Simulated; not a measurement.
The gradient vanishes at this geometry of [GeOF]+.

```xyz
3

Ge     0.0195     0.0000    -0.0002
O      1.6321     0.0000    -0.0142
F     -1.6516     0.0000     0.0145
```
Charge +1, spin multiplicity 1.

Minimum or saddle, according to PBE/def2-TZVP, restricted?

Minimum. Modes (cm⁻¹): 165, 165, 757, 1030.
